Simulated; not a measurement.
A set of 12 reactions (ligand exchange), with CCSD(T)/CBS values in kJ/mol:

| reaction | ΔE |
| --- | --- |
| `[CH3][Al]([CH3])[OH]` + CH₃OH → `C[O][Al]([CH3])[OH]` + CH₄ | -142.6 |
| `F[SiH2]C1C=NC1` + `O[SiH2]F` → `F[SiH2]O[SiH2]F` + `C1=NCC1` | -124.3 |
| `[GeH3][N]1C=C1` + `NBS` → `NB[S][GeH3]` + `C1=CN1` | -59.4 |
| `CN[SiH2][SiH3]` + `[SH][GeH3]` → `[SiH3][SiH2][S][GeH3]` + CH₃NH₂ | -26.7 |
| `BC(N)=O` + `CN[SiH2][SiH3]` → `BN(C)[SiH2][SiH3]` + `NC=O` | -140.9 |
| `C[SiH2][GeH2][SH]` + `BNC` → `BN(C)[SiH2]C` + `[SH][GeH3]` | -19.1 |
| `[NH2][Cd][O][SiH3]` + `[OH][In]([F])[SH]` → `[F][In]([SH])[O][SiH3]` + `[NH2][Cd][OH]` | 8.2 |
| `[SH][SnH2][SeH]` + `OPO` → `OP(O)[SeH]` + `[SH][SnH3]` | 59.2 |
| `C=CC[SiH](F)F` + `N[SiH](Cl)Cl` → `F[SiH](F)N[SiH](Cl)Cl` + `C=CC` | -73.7 |
| `CN(C)[SiH3]` + `[OH][Ge][O][SiH3]` → `[SiH3][O][Ge][O][SiH3]` + `CNC` | -54.5 |
| `[AlH2][Se][SiH3]` + `N=C[SeH]` → `[AlH2]/[N]=C\[SeH]` + `[SiH3][SeH]` | 37.4 |
| `[CH3][SnH]([AlH2])[SiH3]` + `CC(F)S` → `CC(F)S[SiH3]` + `[CH3][SnH2][AlH2]` | -15.2 |

Program: an electronic-structure code. Geometries: PBE0-D4/def2-TZVP. ΔE: electronic, gas phase. CCSD(T)/CBS adds triple-zeta CCSD(T) − MP2 to the extrapolated MP2 energy (def2 sets, frozen cores). This one scheme is used for every species. Functionals use def2-TZVPP. B3LYP here is the variant with VWN-RPA as its local correlation; programs differ in this. Elements past krypton have def2 core potentials. For Cd, Ge, In, Se, Sn outer-core shells are correlated without core-valence functions, which leaves a few kJ/mol of doubt a bond. Scalar relativity is left out up to krypton. One conformer a species, not always the lowest. Close contacts that the SMILES don't draw, and that count in the energies: O···B 1.68 Å in `BC(N)=O`.

**Question.** Give the mean, mean absolute and largest difference (level minus CCSD(T)/CBS, kJ/mol) for: r2SCAN-D4, ωB97M-V, B2PLYP, PBE, r2SCAN, PBE0, B3LYP, MP2/def2-TZVPP, SCS-MP2/def2-TZVPP, CCSD/def2-TZVPP, CCSD(T)/def2-TZVPP, HF/CBS(def2), MP2/CBS(def2), CCSD/CBS(def2). (Estimate.)

**Answer.** The program gave:
| level | mean | mean absolute | largest |
| --- | --- | --- | --- |
| r2SCAN-D4 | -0.2 | 5.0 | -16.3 |
| ωB97M-V | 0.3 | 3.7 | -8.1 |
| B2PLYP | -1.2 | 3.9 | -12.5 |
| PBE | 5.5 | 9.8 | 19.4 |
| r2SCAN | 0.1 | 5.2 | -16.2 |
| PBE0 | 3.9 | 6.8 | 14.2 |
| B3LYP | -0.2 | 5.6 | -17.2 |
| MP2/def2-TZVPP | -1.0 | 2.4 | -5.8 |
| SCS-MP2/def2-TZVPP | -2.1 | 3.8 | -7.6 |
| CCSD/def2-TZVPP | -0.9 | 2.7 | 6.8 |
| CCSD(T)/def2-TZVPP | -0.4 | 1.8 | -4.5 |
| HF/CBS(def2) | -6.9 | 11.7 | -30.8 |
| MP2/CBS(def2) | -0.6 | 1.7 | -4.0 |
| CCSD/CBS(def2) | -0.4 | 1.5 | -4.6 |

The largest T1 diagnostic in the set is 0.016, for `BC(N)=O` (customary mark 0.02).

CCSD(T)/CBS is a level of theory with its own doubt, and the functionals carry their triple-zeta basis error, so these figures describe this set and don't rank the functionals.

Wall-clock times of runs on species here (5 to 15 atoms): PBE0-D4/def2-TZVPP single point (46 runs), 0.25 to 7 s each on 2 to 4 threads, plus one NVIDIA H100 GPU for 2 of the runs; B97M-V/def2-TZVPP single point (40 runs), 0.85 to 21 s each on 2 to 4 threads, plus one NVIDIA H100 GPU for one of the runs; PBE0-D4/def2-TZVP relaxation (46 runs), 0.85 s to 2.5 min each on 2 to 4 threads, plus one NVIDIA H100 GPU for 2 of the runs; PBE0-D4/def2-TZVP vibrational analysis (40 runs), 1.7 s to 5.9 min each on 2 to 4 threads, plus one NVIDIA H100 GPU for one of the runs. They ran on various AMD EPYC, Arm Neoverse and Intel Xeon processors (where recorded). Some hosts and some GPUs were shared with other jobs. The program was a development build.
